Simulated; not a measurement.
## Molecular dynamics of C$_{3}$H$_{5}$NSi

The input (input.yaml):

```yaml
crystal:
  periodic: [false, false, false]
  atoms:
    - { symbol: Si, position_ang: [-0.759319, -1.493739, -0.441913] }
    - { symbol: C, position_ang: [0.222586, -0.006549, -0.011696] }
    - { symbol: C, position_ang: [1.435256, 0.560162, -0.116182] }
    - { symbol: "N", position_ang: [2.050269, 1.55573, 0.122227] }
    - { symbol: C, position_ang: [0.172732, 1.366226, 0.554467] }
    - { symbol: H, position_ang: [-1.418661, -2.074517, 0.753258] }
    - { symbol: H, position_ang: [0.17209, -2.483997, -1.026181] }
    - { symbol: H, position_ang: [-1.83354, -1.193397, -1.421408] }
    - { symbol: H, position_ang: [0.248416, 1.524312, 1.625083] }
    - { symbol: H, position_ang: [-0.206628, 2.19467, -0.034756] }
basis:
  gaussian: { orbitals: def2-SVP }
hamiltonian:
  xc: hf
md:
  timestep: 2.5
  n_steps: 100
  ensemble: nve
  temperature: 1000.0
  initial_velocities: maxwell_boltzmann
  seed: 79202
scf:
  lower_state_search: "off"
```

Command:

```bash
$ dft run input.yaml --threads 1 --pin off --max-ram 2048MiB --backend cpu --events-out ev --progress --plain --runs-dir out
```

It starts from a relaxed structure.

Output, in part (one step line in 2, the closing report, with atoms numbered from 0):

```
md step     0: t =     0.00 fs  T =  1000.0 K  F+E_penalty+E_count = -12503.63496010 eV  E_kin = 1.034080 eV  conserved = -12502.60088011 eV  (29 SCF iters)
md step     2: t =     5.00 fs  T =   475.9 K  F+E_penalty+E_count = -12503.01760626 eV  E_kin = 0.492165 eV  conserved = -12502.52544119 eV  (32 SCF iters)
md step     4: t =    10.00 fs  T =   259.2 K  F+E_penalty+E_count = -12502.77723384 eV  E_kin = 0.268063 eV  conserved = -12502.50917061 eV  (32 SCF iters)
md step     6: t =    15.00 fs  T =   501.4 K  F+E_penalty+E_count = -12503.06269512 eV  E_kin = 0.518483 eV  conserved = -12502.54421251 eV  (30 SCF iters)
md step     8: t =    20.00 fs  T =   601.3 K  F+E_penalty+E_count = -12503.14667295 eV  E_kin = 0.621750 eV  conserved = -12502.52492280 eV  (31 SCF iters)
md step    10: t =    25.00 fs  T =   589.4 K  F+E_penalty+E_count = -12503.12717035 eV  E_kin = 0.609447 eV  conserved = -12502.51772297 eV  (32 SCF iters)
md step    12: t =    30.00 fs  T =   535.7 K  F+E_penalty+E_count = -12503.10272960 eV  E_kin = 0.553915 eV  conserved = -12502.54881507 eV  (31 SCF iters)
md step    14: t =    35.00 fs  T =   442.0 K  F+E_penalty+E_count = -12502.99884898 eV  E_kin = 0.457045 eV  conserved = -12502.54180357 eV  (32 SCF iters)
md step    16: t =    40.00 fs  T =   727.7 K  F+E_penalty+E_count = -12503.28775491 eV  E_kin = 0.752454 eV  conserved = -12502.53530085 eV  (33 SCF iters)
md step    18: t =    45.00 fs  T =   658.1 K  F+E_penalty+E_count = -12503.20311431 eV  E_kin = 0.680543 eV  conserved = -12502.52257098 eV  (32 SCF iters)
md step    20: t =    50.00 fs  T =   511.1 K  F+E_penalty+E_count = -12503.02208050 eV  E_kin = 0.528570 eV  conserved = -12502.49351083 eV  (35 SCF iters)
md step    22: t =    55.00 fs  T =  1251.0 K  F+E_penalty+E_count = -12503.81419323 eV  E_kin = 1.293608 eV  conserved = -12502.52058474 eV  (34 SCF iters)
md step    24: t =    60.00 fs  T =  2382.4 K  F+E_penalty+E_count = -12505.01793461 eV  E_kin = 2.463622 eV  conserved = -12502.55431272 eV  (29 SCF iters)
md step    26: t =    65.00 fs  T =  3522.4 K  F+E_penalty+E_count = -12506.21279340 eV  E_kin = 3.642463 eV  conserved = -12502.57033076 eV  (29 SCF iters)
md step    28: t =    70.00 fs  T =  3346.6 K  F+E_penalty+E_count = -12505.98385777 eV  E_kin = 3.460688 eV  conserved = -12502.52316934 eV  (28 SCF iters)
md step    30: t =    75.00 fs  T =  2932.1 K  F+E_penalty+E_count = -12505.53175737 eV  E_kin = 3.032038 eV  conserved = -12502.49971889 eV  (30 SCF iters)
md step    32: t =    80.00 fs  T =  3432.9 K  F+E_penalty+E_count = -12506.10736329 eV  E_kin = 3.549869 eV  conserved = -12502.55749465 eV  (29 SCF iters)
md step    34: t =    85.00 fs  T =  3417.2 K  F+E_penalty+E_count = -12506.10708570 eV  E_kin = 3.533693 eV  conserved = -12502.57339268 eV  (28 SCF iters)
md step    36: t =    90.00 fs  T =  2342.0 K  F+E_penalty+E_count = -12504.95198503 eV  E_kin = 2.421857 eV  conserved = -12502.53012760 eV  (31 SCF iters)
md step    38: t =    95.00 fs  T =  1891.4 K  F+E_penalty+E_count = -12504.50037062 eV  E_kin = 1.955812 eV  conserved = -12502.54455889 eV  (28 SCF iters)
md step    40: t =   100.00 fs  T =  1830.2 K  F+E_penalty+E_count = -12504.44314485 eV  E_kin = 1.892576 eV  conserved = -12502.55056877 eV  (30 SCF iters)
md step    42: t =   105.00 fs  T =  2192.7 K  F+E_penalty+E_count = -12504.80459844 eV  E_kin = 2.267427 eV  conserved = -12502.53717164 eV  (30 SCF iters)
md step    44: t =   110.00 fs  T =  2692.0 K  F+E_penalty+E_count = -12505.36618517 eV  E_kin = 2.783753 eV  conserved = -12502.58243170 eV  (29 SCF iters)
md step    46: t =   115.00 fs  T =  2023.9 K  F+E_penalty+E_count = -12504.54928924 eV  E_kin = 2.092898 eV  conserved = -12502.45639173 eV  (29 SCF iters)
md step    48: t =   120.00 fs  T =  2302.2 K  F+E_penalty+E_count = -12504.88336141 eV  E_kin = 2.380670 eV  conserved = -12502.50269104 eV  (28 SCF iters)
md step    50: t =   125.00 fs  T =  1913.4 K  F+E_penalty+E_count = -12504.48832030 eV  E_kin = 1.978654 eV  conserved = -12502.50966582 eV  (31 SCF iters)
md step    52: t =   130.00 fs  T =  2370.4 K  F+E_penalty+E_count = -12505.01147940 eV  E_kin = 2.451134 eV  conserved = -12502.56034555 eV  (30 SCF iters)
md step    54: t =   135.00 fs  T =  2210.4 K  F+E_penalty+E_count = -12504.78692620 eV  E_kin = 2.285711 eV  conserved = -12502.50121555 eV  (29 SCF iters)
md step    56: t =   140.00 fs  T =  2388.2 K  F+E_penalty+E_count = -12505.05843537 eV  E_kin = 2.469539 eV  conserved = -12502.58889646 eV  (30 SCF iters)
md step    58: t =   145.00 fs  T =  2029.7 K  F+E_penalty+E_count = -12504.67071554 eV  E_kin = 2.098841 eV  conserved = -12502.57187463 eV  (29 SCF iters)
md step    60: t =   150.00 fs  T =  1816.3 K  F+E_penalty+E_count = -12504.41664001 eV  E_kin = 1.878151 eV  conserved = -12502.53848908 eV  (29 SCF iters)
md step    62: t =   155.00 fs  T =  1831.6 K  F+E_penalty+E_count = -12504.44961917 eV  E_kin = 1.894006 eV  conserved = -12502.55561277 eV  (28 SCF iters)
md step    64: t =   160.00 fs  T =  2200.2 K  F+E_penalty+E_count = -12504.82702647 eV  E_kin = 2.275209 eV  conserved = -12502.55181728 eV  (28 SCF iters)
md step    66: t =   165.00 fs  T =  2911.3 K  F+E_penalty+E_count = -12505.55256109 eV  E_kin = 3.010560 eV  conserved = -12502.54200120 eV  (29 SCF iters)
md step    68: t =   170.00 fs  T =  3126.8 K  F+E_penalty+E_count = -12505.75804218 eV  E_kin = 3.233372 eV  conserved = -12502.52467020 eV  (28 SCF iters)
md step    70: t =   175.00 fs  T =  3550.5 K  F+E_penalty+E_count = -12506.22388847 eV  E_kin = 3.671463 eV  conserved = -12502.55242588 eV  (29 SCF iters)
md step    72: t =   180.00 fs  T =  2657.0 K  F+E_penalty+E_count = -12505.24730097 eV  E_kin = 2.747515 eV  conserved = -12502.49978638 eV  (29 SCF iters)
md step    74: t =   185.00 fs  T =  2915.1 K  F+E_penalty+E_count = -12505.59834830 eV  E_kin = 3.014485 eV  conserved = -12502.58386347 eV  (29 SCF iters)
md step    76: t =   190.00 fs  T =  2641.6 K  F+E_penalty+E_count = -12505.29866362 eV  E_kin = 2.731591 eV  conserved = -12502.56707249 eV  (29 SCF iters)
md step    78: t =   195.00 fs  T =  1933.4 K  F+E_penalty+E_count = -12504.54762491 eV  E_kin = 1.999341 eV  conserved = -12502.54828418 eV  (29 SCF iters)
md step    80: t =   200.00 fs  T =  1833.3 K  F+E_penalty+E_count = -12504.43964417 eV  E_kin = 1.895817 eV  conserved = -12502.54382669 eV  (30 SCF iters)
md step    82: t =   205.00 fs  T =  2443.2 K  F+E_penalty+E_count = -12505.08745417 eV  E_kin = 2.526472 eV  conserved = -12502.56098262 eV  (29 SCF iters)
md step    84: t =   210.00 fs  T =  1962.0 K  F+E_penalty+E_count = -12504.50421077 eV  E_kin = 2.028887 eV  conserved = -12502.47532382 eV  (30 SCF iters)
md step    86: t =   215.00 fs  T =  2331.7 K  F+E_penalty+E_count = -12504.95509369 eV  E_kin = 2.411180 eV  conserved = -12502.54391358 eV  (28 SCF iters)
md step    88: t =   220.00 fs  T =  2140.5 K  F+E_penalty+E_count = -12504.70244305 eV  E_kin = 2.213423 eV  conserved = -12502.48902030 eV  (29 SCF iters)
md step    90: t =   225.00 fs  T =  2039.4 K  F+E_penalty+E_count = -12504.61158497 eV  E_kin = 2.108910 eV  conserved = -12502.50267472 eV  (29 SCF iters)
md step    92: t =   230.00 fs  T =  2147.3 K  F+E_penalty+E_count = -12504.72583424 eV  E_kin = 2.220480 eV  conserved = -12502.50535397 eV  (28 SCF iters)
md step    94: t =   235.00 fs  T =  2366.8 K  F+E_penalty+E_count = -12504.95086018 eV  E_kin = 2.447416 eV  conserved = -12502.50344394 eV  (29 SCF iters)
md step    96: t =   240.00 fs  T =  2365.7 K  F+E_penalty+E_count = -12505.02191957 eV  E_kin = 2.446298 eV  conserved = -12502.57562150 eV  (28 SCF iters)
md step    98: t =   245.00 fs  T =  2635.6 K  F+E_penalty+E_count = -12505.29873487 eV  E_kin = 2.725419 eV  conserved = -12502.57331554 eV  (29 SCF iters)
md step   100: t =   250.00 fs  T =  2871.4 K  F+E_penalty+E_count = -12505.47038498 eV  E_kin = 2.969219 eV  conserved = -12502.50116555 eV  (30 SCF iters)
Total energy: -12505.47038498 eV, -459.5675601357 hartree
Atom 0 at    -0.579798    -1.374272    -0.718253 Å, force    -0.864243    -0.236702     1.712731 eV/Å
Atom 1 at     0.087290     0.244773     0.213796 Å, force    -3.956007     1.307915     0.501969 eV/Å
Atom 2 at     1.396600     0.615484    -0.059273 Å, force     3.763132     2.429521    -0.238263 eV/Å
Atom 3 at     2.357412     1.242744    -0.076506 Å, force    -0.616481    -1.507307    -0.570199 eV/Å
Atom 4 at    -0.417199     1.161912     1.087610 Å, force    -2.608469     1.146251     0.167421 eV/Å
Atom 5 at    -0.893456    -1.713029    -2.201363 Å, force     0.283443     1.092547     1.205347 eV/Å
Atom 6 at    -1.582368    -2.094278     0.204030 Å, force     0.308695     0.762368    -0.886572 eV/Å
Atom 7 at     0.673745    -1.814203    -0.260627 Å, force     1.569935    -2.044652    -0.477744 eV/Å
Atom 8 at     0.094426     2.114142     1.404103 Å, force     0.273614    -1.745744    -0.310676 eV/Å
Atom 9 at    -1.498329     1.275718     1.493071 Å, force     1.846381    -1.204197    -1.104015 eV/Å
Dipole moment:    -0.889192    -0.177392    -0.027176 e Å
```

All steps were run. The conserved energy wandered by up to 14.4 meV per atom (net 10.0 meV per atom), which is poor conservation. The system heated up, since it started high on the potential surface and ran downhill. A step of 2.5 fs is long for free X–H stretches (periods near 10 fs) and can bias their spread and the temperature. A run of 0.25 ps of so small a system gives no equilibrium averages. The orbitals stay closed-shell, which can raise the energy where a bond breaks towards radicals; this wasn't checked here.

Parted: C3–C5 1.64 → 2.21 Å. Pairs count as bonded within 1.25 times the sum of covalent radii (0.12 Å more for H–H).

Last frame:

```xyz
10
Properties=species:S:1:pos:R:3
Si -0.580 -1.374 -0.718
C 0.087 0.245 0.214
C 1.397 0.616 -0.059
N 2.357 1.243 -0.076
C -0.417 1.162 1.088
H -0.893 -1.713 -2.201
H -1.582 -2.094 0.204
H 0.674 -1.814 -0.261
H 0.094 2.114 1.404
H -1.498 1.276 1.493
```

Run time: 2.9 min on 1 CPU thread of a shared host.
